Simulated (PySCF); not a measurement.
**Computed properties of 1-(chloromethyl)-1-methylcyclopropane (C5H9Cl), SMILES C(Cl)C1(C)CC1**

1-(chloromethyl)-1-methylcyclopropane (C5H9Cl), SMILES CC1(CCl)CC1. Geometry: PBE0-D3(BJ)/def2-SVP. Other conformers were not sampled. All values are computed for the isolated molecule unless a solvent is named; none is compared with measurement here.

**Structure.** All 39 harmonic modes at PBE0-D3(BJ)/def2-SVP (PySCF) are real, so it is a minimum. With heavy atoms numbered as in [CH3:1][C:2]1([CH2:3][Cl:4])[CH2:5][CH2:6]1, the shortest bond between them is C5–C6 at 1.500 Å and the longest C3–Cl4 at 1.798 Å.

**Vibrations.** The strongest infrared lines (harmonic, unscaled, degenerate partners summed) lie at 3051 cm⁻¹ (23 km/mol, H 97 %), 762 cm⁻¹ (22 km/mol, C 63 %, H 25 %, Cl 12 %), 979 cm⁻¹ (22 km/mol, H 52 %, C 48 %). The softest mode is at 99 cm⁻¹ and the zero-point energy is 81.1 kcal/mol.

**Electronic structure.** B3LYP/def2-TZVP (PySCF) places the frontier levels at -7.83 and 0.58 eV, a gap of 8.41 eV, and gives a dipole moment of 2.02 D and a mean polarisability of 70.7 bohr³. PBE/def2-TZVP (PySCF) at the same geometry gives -6.77 and -0.17 eV, so its gap is 1.81 eV narrower. An orbital gap is neither the optical nor the fundamental gap.

**Excitations.** TDDFT-B3LYP/def2-SVPD (PySCF) has S1 at 7.14 eV (174 nm, f = 0.011, weak); the most intense of the 10 singlets computed lies at 7.55 eV (f = 0.05). T1 (TDA) is at 6.53 eV. TDDFT-PBE/def2-SVPD (PySCF) puts S1 at 6.60 eV. No vertical singlet excitation falls in the visible range (under 3.1 eV).

**NMR.** GIAO shifts at KT2/pcSseg-1 (PySCF) (non-relativistic, atoms alike by connectivity averaged): ¹³C from 18.7 to 64.1 ppm against TMS; ¹H from 0.8 to 3.6 ppm against TMS. Without spin–orbit terms, shifts of atoms bonded to Cl or Br come out too high.

**Solvation.** SMD-ωB97X/def2-SVP (PySCF) gives -0.8 kcal/mol in water, -5.1 kcal/mol in N,N-dimethylformamide, -5.6 kcal/mol in 2-propanol (1 M in both phases, gas-phase geometry); of these solvents 2-propanol holds the molecule best.
